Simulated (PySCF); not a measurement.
Compound: 4-formylbenzonitrile, C8H5NO.
Atom-mapped SMILES: `[N:1]#[C:2][c:3]1[cH:4][cH:5][c:6]([CH:7]=[O:8])[cH:9][cH:10]1`

Geometry (GFN2-xTB, Å), atoms numbered from 1 in this order:
```
atom  x, y, z in Å
N1     4.0920    0.0234    0.6447
C2     2.9602    0.0177    0.4662
C3     1.5623    0.0101    0.2454
C4     0.8804    1.2178    0.0756
C5    -0.4809    1.2032   -0.1390
C6    -1.1753   -0.0077   -0.1867
C7    -2.6289   -0.0032   -0.4171
O8    -3.3001    0.9823   -0.5761
C9    -0.4873   -1.2096   -0.0165
C10    0.8752   -1.2055    0.1989
H11    1.4255    2.1491    0.1141
H12   -1.0356    2.1197   -0.2742
H13   -3.0804   -1.0150   -0.4346
H14   -1.0284   -2.1441   -0.0544
H15    1.4170   -2.1303    0.3319
```

Definitions: NICS(0) = −σiso at the ring centroid; NICS(1) = −σiso and NICS(1)zz = −σzz at ±1 Å along the ring normal z. Level: GIAO PBE0/pcSseg-1 (PySCF, non-relativistic, gas phase) on the GFN2-xTB geometry, one conformer.

Ring bond lengths (Å), with Mayer bond orders in brackets: C3–C4 1.397 (1.35), C4–C5 1.378 (1.45), C5–C6 1.397 (1.37), C6–C9 1.395 (1.34), C9–C10 1.379 (1.45), C10–C3 1.397 (1.36).

Problem. What do the NICS probes read (ppm)?

Solution. 
| ring | type | NICS(0) | NICS(1), two faces | NICS(1)zz, two faces | rms pucker (Å) | centre to ring atoms, mean (Å) |
| --- | --- | --- | --- | --- | --- | --- |
| C3–C4–C5–C6–C9–C10 | 6-membered carbocycle; formal bonds all aromatic | -8.5 | -11.2 / -11.2 | -27.0 / -27.0 | 0.00 | 1.39 |

Problem. What can be read from them?

Solution. 
- C3–C4–C5–C6–C9–C10: mean NICS(1)zz -27.0 ppm, shielded, aromatic by this magnetic criterion (flat ring, no four-coordinate atom).

Problem. How equal are the bonds by HOMA? Use HOMA with the parameters of Krygowski (1993).

Solution. 
- C3–C4–C5–C6–C9–C10: HOMA 0.98 = 1 − EN − GEO, with mean bond length 1.391 Å, EN = α(Ropt − mean)² = 0.002 and GEO = α × variance = 0.018. The geometric and the magnetic index point the same way.

Problem. What field does 7.05 T along the ring normal induce along that normal at the first NICS(1) probe listed for ring C3–C4–C5–C6–C9–C10, 1 Å off the ring?

Solution. NICSzz × B0 = -27.0 ppm × 7.05 T = -190 μT, against the applied field.

Problem. What are the shieldings of the ring atoms and their hydrogens in the same run (means over atoms taken as equivalent)?

Solution. 
```tsv
atoms	environment	σ isotropic (ppm)	principal values of the symmetric part, first atom (ppm)
C3	substituted aromatic carbon	63.8	-44.1, 65.4, 170.2
C4 (×2)	aromatic CH carbon	46.6	-60.3, 26.3, 173.7
C5 (×2)	aromatic CH carbon	50.0	-53.2, 21.3, 189.3
C6	substituted aromatic carbon	44.7	-48.2, 14.1, 168.3
H11 (×2)	aromatic hydrogen	23.55	19.9, 23.0, 27.7
H12 (×2)	aromatic hydrogen	23.40	18.9, 23.6, 26.8
```

Cost: the PBE0/pcSseg-1 NMR shielding run behind this (15 atoms in its input) took 20 s of wall time on one thread (processor not recorded).
